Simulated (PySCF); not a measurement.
Computed with PBE-D3(BJ)/def2-TZVP // B3LYP-D3(BJ)/def2-TZVP (PySCF).

```python
import json, numpy as np
from pyscf import gto, dft
from fastk import lowrank_exchange
atoms = """
C     -1.271394     0.213289    -0.125561
C     -0.004045    -0.378687     0.417025
Si     1.594924    -0.046573    -0.085882
H     -1.083615     0.927824    -0.929014
H     -1.933830    -0.563462    -0.521484
H     -1.831963     0.735019     0.657061
H     -0.128150    -1.099528     1.220770
H      2.760841    -0.699167     0.532648
H      1.897231     0.911286    -1.165565
"""
def scf(charge, spin, dm0=None):
    mol = gto.M(atom=atoms, basis='def2-tzvp', ecp={}, charge=charge, spin=spin, verbose=4, max_memory=1540)
    mf = dft.KS(mol, xc='pbe').density_fit(auxbasis="def2-universal-jkfit")
    mf.disp = 'd3bj'
    mf.grids.level = 3
    mf.conv_tol = 1e-8
    mf.max_cycle = 60
    mf.kernel(dm0)
    if not mf.converged:
        mf = mf.newton().run(mf.mo_coeff, mf.mo_occ).undo_soscf()
    return mf
mf = scf(0, 0)
lowrank_exchange(mf)  # same exchange matrices as the stock routine, built faster for response steps
e, occ = np.ravel(mf.mo_energy), np.ravel(mf.mo_occ)
ev = 27.211386245988
occupied, empty = np.sort(e[occ > 0]) * ev, np.sort(e[occ == 0]) * ev
print("highest occupied levels (eV):", np.round(occupied[-6:], 3))
print("lowest empty levels (eV):", np.round(empty[:6], 3))
res = dict(converged=bool(mf.converged), energy=mf.e_tot, dispersion=float(mf.get_dispersion()) if mf.do_disp() else 0.0, nlc=bool(mf.do_nlc()), nao=mf.mol.nao, cycles=mf.cycles,
           occupied=occupied[-8:].tolist(), empty=empty[:8].tolist(), dipole=mf.dip_moment().tolist(), s2=float(mf.spin_square()[0]),
           mulliken=mf.mulliken_pop(verbose=3)[1].tolist(), meta_lowdin=mf.mulliken_meta(verbose=3)[1].tolist())
mf.grids = dft.gen_grid.Grids(mf.mol).set(level=1).build()  # coarser grid for the response steps
res["stable_to_uks"] = bool(mf.stability(internal=False, external=True, return_status=True)[3])
json.dump(res, open("result.json", "w"))
```

Output (fastk is a local helper that only speeds up exchange builds; the second block of atomic charges is the meta-Löwdin one):

```
nuclear repulsion = 98.1485140055172
number of shells = 59
number of NR pGTOs = 203
number of NR cGTOs = 135
basis = def2-tzvp
ecp = {}

******** <class 'pyscf.df.df_jk.DFRKS'> ********
method = DFRKS
initial guess = minao
damping factor = 0
level_shift factor = 0
DIIS = <class 'pyscf.scf.diis.CDIIS'>
diis_start_cycle = 1
diis_space = 8
diis_damp = 0
SCF conv_tol = 1e-08
SCF conv_tol_grad = None
SCF max_cycles = 60
direct_scf = False
XC library pyscf.dft.libxc version 7.1.2
    S. Lehtola, C. Steigemann, M. J. T. Oliveira, and M. A. L. Marques,  SoftwareX 7, 1–5 (2018)
XC functionals = pbe
    J. P. Perdew, K. Burke, and M. Ernzerhof,  Phys. Rev. Lett. 77, 3865 (1996)
    J. P. Perdew, K. Burke, and M. Ernzerhof,  Phys. Rev. Lett. 78, 1396 (1997)
    J. P. Perdew, K. Burke, and M. Ernzerhof,  Phys. Rev. Lett. 77, 3865 (1996)
    J. P. Perdew, K. Burke, and M. Ernzerhof,  Phys. Rev. Lett. 78, 1396 (1997)
radial grids:
    Treutler-Ahlrichs [JCP 102, 346 (1995); DOI:10.1063/1.469408] (M4) radial grids

becke partition: Becke, JCP 88, 2547 (1988); DOI:10.1063/1.454033
grids dens level: 3
symmetrized grids: False
small_rho_cutoff = 0
Initial guess from minao.
tot grids = 106264
Calc dispersion correction with DFTD3.
Parameters: xc=pbe, version=d3bj, atm=False
init E= -368.98952193134
  HOMO = -0.260129697658211  LUMO = -0.108441574752788  gap/eV = 4.12764
cycle= 1 E= -368.907905395824  delta_E= 0.0816  |g|= 0.638  |ddm|= 2.16
  HOMO = -0.153188965457019  LUMO = -0.00342024880803038  gap/eV = 4.07541
cycle= 2 E= -368.206619294784  delta_E= 0.701  |g|= 1.49  |ddm|= 1.95
  HOMO = -0.193493325013659  LUMO = -0.0602104711528746  gap/eV = 3.62681
cycle= 3 E= -369.017419956769  delta_E= -0.811  |g|= 0.172  |ddm|= 1.71
  HOMO = -0.192347053912773  LUMO = -0.0686963690013691  gap/eV = 3.36471
cycle= 4 E= -369.024378892069  delta_E= -0.00696  |g|= 0.125  |ddm|= 0.258
  HOMO = -0.192536459917328  LUMO = -0.0689946054666706  gap/eV = 3.36175
cycle= 5 E= -369.028948674826  delta_E= -0.00457  |g|= 0.0218  |ddm|= 0.0924
  HOMO = -0.19218771090851  LUMO = -0.0679419028223336  gap/eV = 3.38090
cycle= 6 E= -369.02909603662  delta_E= -0.000147  |g|= 0.00386  |ddm|= 0.0211
  HOMO = -0.19272408731932  LUMO = -0.068435766706763  gap/eV = 3.38206
cycle= 7 E= -369.029100713933  delta_E= -4.68e-06  |g|= 0.00151  |ddm|= 0.00589
  HOMO = -0.192574833506647  LUMO = -0.0683112330434632  gap/eV = 3.38138
cycle= 8 E= -369.029101407222  delta_E= -6.93e-07  |g|= 0.000245  |ddm|= 0.00159
  HOMO = -0.192580252809616  LUMO = -0.0683137501334272  gap/eV = 3.38146
cycle= 9 E= -369.029101429729  delta_E= -2.25e-08  |g|= 5.31e-05  |ddm|= 0.000263
  HOMO = -0.192582871910929  LUMO = -0.068314985660578  gap/eV = 3.38150
cycle= 10 E= -369.02910143089  delta_E= -1.16e-09  |g|= 1.49e-05  |ddm|= 7.25e-05
  HOMO = -0.192580681967485  LUMO = -0.0683132461844025  gap/eV = 3.38149
Extra cycle  E= -369.029101430772  delta_E= 1.18e-10  |g|= 2.35e-05  |ddm|= 3.31e-05
converged SCF energy = -369.029101430772
highest occupied levels (eV): [-10.528  -9.92   -9.371  -8.496  -7.928  -5.24 ]
lowest empty levels (eV): [-1.859  0.216  0.327  0.898  1.854  2.03 ]
Calc dispersion correction with DFTD3.
Parameters: xc=pbe, version=d3bj, atm=False
Dipole moment(X, Y, Z, Debye): -0.05925,  0.09118, -0.09537
 ** Mulliken atomic charges  **
charge of    0C =     -0.31666
charge of    1C =     -0.23386
charge of    2Si =      0.06538
charge of    3H =      0.11743
charge of    4H =      0.12476
charge of    5H =      0.12475
charge of    6H =      0.11802
charge of    7H =      0.00369
charge of    8H =     -0.00351
 ** Mulliken atomic charges  **
charge of    0C =     -0.33190
charge of    1C =     -0.40188
charge of    2Si =      0.34779
charge of    3H =      0.11707
charge of    4H =      0.12636
charge of    5H =      0.12638
charge of    6H =      0.13565
charge of    7H =     -0.05678
charge of    8H =     -0.06269
tot grids = 31608
rhf_real2complex: lowest eigs of H = [0.45429038 0.45869204 0.46261704]
<class 'pyscf.df.df_jk.DFRKS'> wavefunction is stable in the real -> complex stability analysis
rhf_external: lowest eigs of H = [0.05472205 0.15166833 0.1881535 ]
<class 'pyscf.df.df_jk.DFRKS'> wavefunction is stable in the RHF/RKS -> UHF/UKS stability analysis
```

Cost: around 26 core-seconds (rough).
